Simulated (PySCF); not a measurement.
Isomers of C9H18O, from PBE0-D3(BJ)/def2-SVP geometry optimisation, gas phase (PySCF). One conformer each, no zero-point energy, no frequencies.

**Question.** Which is lowest in electronic energy at this level?
A. `[CH3:1][CH:2]([CH3:3])[C@@H:4]1[CH2:5][C@H:6]([CH3:7])[CH2:8][CH2:9][O:10]1` with C1–C2–C4–C5 64°, C2–C4–C5–C6 -178°, C4–C5–C6–C7 177°, C5–C6–C8–C9 -51°, C6–C8–C9–O10 55°: A = 2333, B = 834.6, C = 714.4 MHz, dipole 1.28 D
B. `[CH2:1]=[CH:2][CH2:3][C:4]([CH3:5])([CH3:6])[O:7][CH:8]([CH3:9])[CH3:10]` with C1–C2–C3–C4 124°, C2–C3–C4–C5 -60°, C3–C4–O7–C8 -179°, C4–O7–C8–C9 -120°: A = 1898, B = 817.5, C = 716.0 MHz, dipole 1.42 D
C. `[CH3:1][CH2:2][C@H:3]([O:4][CH3:5])[CH:6]1[CH2:7][CH2:8][CH2:9][CH2:10]1` with C1–C2–C3–O4 59°, C2–C3–O4–C5 74°, C2–C3–C6–C7 -57°, C3–C6–C7–C8 -160°, C6–C7–C8–C9 16°, C7–C8–C9–C10 10°, C8–C9–C10–C6 -32°: A = 2059, B = 853.2, C = 674.6 MHz, dipole 1.03 D

**Answer.** A. That is `CC(C)[C@@H]1C[C@H](C)CCO1`, 11.5 kcal/mol below the next.

```tsv
SMILES	mapped SMILES	E (Eh)	relative (kcal/mol)	relative (kJ/mol)	dipole (D)
CC(C)[C@@H]1C[C@H](C)CCO1	[CH3:1][CH:2]([CH3:3])[C@@H:4]1[CH2:5][C@H:6]([CH3:7])[CH2:8][CH2:9][O:10]1	-428.23774	0.0	0.0	1.28
CC[C@H](OC)C1CCCC1	[CH3:1][CH2:2][C@H:3]([O:4][CH3:5])[CH:6]1[CH2:7][CH2:8][CH2:9][CH2:10]1	-428.21943	11.5	48.1	1.03
C=CCC(C)(C)OC(C)C	[CH2:1]=[CH:2][CH2:3][C:4]([CH3:5])([CH3:6])[O:7][CH:8]([CH3:9])[CH3:10]	-428.19611	26.1	109.3	1.42
```

As drawn, the highest has a C=C bond outside aromatic rings, which the lowest lacks.

Run times: 3 timed runs behind this (PBE0-D3(BJ)/def2-SVP geometry optimisation; inputs of 28 atoms) needed 2.9 to 7.1 min of wall time each, on one thread (processor not recorded).
